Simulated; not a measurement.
All-electron atom: Mc I in [Rn] 5f14 6d8 7s1 7p6 (a chosen configuration; the ground configuration is not known).

All-electron calculation, Dirac Kohn-Sham, PBEsol, spin-unpolarised, spherical densities, point nucleus; open shells fill j = l - 1/2 first. Program: a radial shooting solver on a logarithmic mesh with Libxc functionals.

Energy parts (eV):
| part | energy |
|---|---|
| total | -1393479.60 |
| kinetic | 2130559.17 |
| electron-nucleus | -3992558.74 |
| Hartree | 488534.34 |
| exchange-correlation | -20014.37 |

Orbitals (lengths in bohr, moments of r in powers of bohr; <r^-3> diverges for s and p1/2; r(max) is where P^2 peaks; r(90%) holds 90 % of the orbital's charge):
orbital  occ.  eigenvalue (eV)      <r^2>  <r^-3>  r(90%)    r(max)  small-component weight
1s1/2       2        -208145.2  0.0001249       -  0.0177  0.004773                2.25e-01
2s1/2       2        -42914.48   0.001770       -  0.0615   0.03246                5.60e-02
2p1/2       2        -41554.67   0.001134       -  0.0517   0.02079                5.61e-02
2p3/2       4        -28802.14   0.002289   82160  0.0706   0.03350                4.11e-02
3s1/2       2        -11569.93    0.01185       -   0.151   0.09431                1.96e-02
3p1/2       2        -10979.30    0.01037       -   0.144   0.08581                1.96e-02
3p3/2       4        -7877.038    0.01639   22630   0.178    0.1103                1.51e-02
3d3/2       4        -7079.752    0.01195    4109   0.157   0.08317                1.50e-02
3d5/2       6        -6574.492    0.01345    2665   0.166   0.08901                1.41e-02
4s1/2       2        -3360.085    0.05342       -   0.312    0.2095                7.69e-03
4p1/2       2        -3083.594    0.05195       -   0.310    0.2043                7.56e-03
4p3/2       4        -2191.506    0.07601    6720   0.373    0.2490                5.84e-03
4d3/2       4        -1801.392    0.07176    1200   0.368    0.2349                5.61e-03
4d5/2       6        -1663.424    0.07842   748.5   0.384    0.2461                5.27e-03
4f5/2       6        -1152.400    0.06649   205.5   0.365    0.2002                4.92e-03
4f7/2       8        -1111.445    0.06938   185.0   0.372    0.2049                4.78e-03
5s1/2       2        -907.2324     0.2047       -   0.602    0.4162                2.96e-03
5p1/2       2        -785.0381     0.2125       -   0.616    0.4203                2.83e-03
5p3/2       4        -524.1786     0.3065    1959   0.739    0.5032                2.13e-03
5d3/2       4        -357.9932     0.3415   319.2   0.790    0.5177                1.88e-03
5d5/2       6        -322.2351     0.3732   194.7   0.826    0.5402                1.75e-03
6s1/2       2        -187.2910     0.8185       -    1.20    0.8149                9.28e-04
6p1/2       2        -142.1660     0.9250       -    1.29    0.8532                8.24e-04
5f5/2       6        -124.4005     0.4883   41.16   0.971    0.5730                1.32e-03
5f7/2       8        -116.4575     0.5113   36.44   0.994    0.5849                1.27e-03
6p3/2       4         -83.2429      1.415   418.8    1.59     1.041                5.54e-04
6d3/2       4         -32.1762      2.135   49.49    2.00     1.203                3.70e-04
6d5/2       4         -26.7959      2.416   28.78    2.13     1.268                3.28e-04
7s1/2       1         -23.7018      4.242       -    2.78     1.751                1.92e-04
7p1/2       2         -12.5522      5.899       -    3.33     1.979                1.36e-04
7p3/2       4          -5.3494      11.10   43.74    4.62     2.615                6.96e-05

The highest occupied level is 7p3/2 at -5.349 eV. The density falls to 0.001 e/bohr^3 at r = 5.00 bohr. Summed over all electrons, <r^2> = 103.0 bohr^2, which gives a Langevin (diamagnetic) susceptibility term of -81.5 x 10^-6 cm^3/mol.

Timing: the calculation behind this took 0.31 s on one thread (processor not recorded).
